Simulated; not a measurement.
Values are calculated unless marked as measured or tabulated.
All-electron atom: the mendelevium ion Md86+ in [Ne] 3s2 3p3.

Code: a radial shooting solver on a logarithmic mesh with Libxc functionals. Model: Dirac Kohn-Sham, LB94 model potential, spin-unpolarised, spherical densities, finite nucleus; open shells fill j = l - 1/2 first; Fermi nuclear charge, rms radius 5.89 fm (estimated from 0.836 A^(1/3) + 0.57 fm).

Energy parts (hartree):
part                   energy
kinetic            35531.2395
electron-nucleus  -62539.4264
Hartree             1869.6519
(The LB94 potential has no energy functional, so no total or exchange-correlation energy is given.)

Orbitals (lengths in bohr, moments of r in powers of bohr; r(max) is where P^2 peaks):
orbital,occ.,eigenvalue (hartree),r(max),<r^4>
1s1/2,2,-5692.542,0.006771,1.164e-07
2s1/2,2,-1350.395,0.04161,0.00001435
2p1/2,2,-1322.605,0.02869,7.851e-06
2p3/2,4,-1090.416,0.03877,0.00001736
3s1/2,2,-540.2834,0.1143,0.0004112
3p1/2,2,-530.0394,0.1044,0.0003287
3p3/2,1,-466.5822,0.1222,0.0005530
3d3/2,0,-454.0615,0.09142,0.0003086
3d5/2,0,-440.9754,0.09598,0.0003562
4s1/2,0,-286.6722,0.2297,0.004686

The highest occupied level is 3p3/2 at -12696.3 eV. Summed over all electrons, <r^2> = 0.1029 bohr^2, which gives a Langevin (diamagnetic) susceptibility term of -0.0815 x 10^-6 cm^3/mol.

Time and hardware: the run behind this needed 0.06 s (wall time) on one thread (processor not recorded).
